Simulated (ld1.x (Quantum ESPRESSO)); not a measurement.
## LDA (PZ) PAW dataset for nitrogen (N), scalar-relativistic all-electron reference.

* Element: nitrogen (N)
* Generator: ld1.x (Quantum ESPRESSO) 7.5
* Type: PAW
* Functional: LDA (PZ)
* Relativity: scalar-relativistic
* Frozen core: none
* Valence charge: 7
* Reference configuration: 1s2 2s2 2p3
* Partial waves: 1s (bound): rcut 0.35, rcutus 0.40 bohr; 2s (bound): rcut 0.35, rcutus 0.40 bohr; 2p (bound): rcut 2.20, rcutus 2.70 bohr; 2p channel at -0.15 Ry: rcut 2.20, rcutus 2.70 bohr; 3d channel at -0.05 Ry: rcut 1.70, rcutus 2.25 bohr
* Local potential: all-electron potential smoothed inside 0.35 bohr (lloc = -1)
* Core correction: none
* Augmentation charge: BESSEL, radius 0.40 bohr

All-electron outer shells of the reference configuration (LDA (PZ), scalar-relativistic, ld1.x):

| shell | level (eV) | outermost node (bohr) | outermost maximum (bohr) |
| --- | --- | --- | --- |
| 1s | -381.53 | – | 0.15 |
| 2s | -18.42 | 0.32 | 1.02 |
| 2p | -7.24 | – | 0.97 |

What the tests gave:

- Configuration tests: test run stopped at test 1 of 9 (negative rho)
- Lowest eigenvalue of the overlap operator: -13.89 (d channel); it is negative, so in a basis up to 400 Ry S is not positive definite and the file is unfit for use

A Bessel basis up to 400 Ry misses an occupied level by 0.02 Ry, so cutoffs and ghosts were not judged. Its overlap operator is not positive definite in a basis up to 400 Ry (lowest eigenvalue p -0.43, d -13.89), so the file is unfit for use: the generalised eigenproblem breaks down once the basis is large enough, and its test numbers describe a broken file.

Generation and tests took about 0.8 s on one core of a shared server CPU.
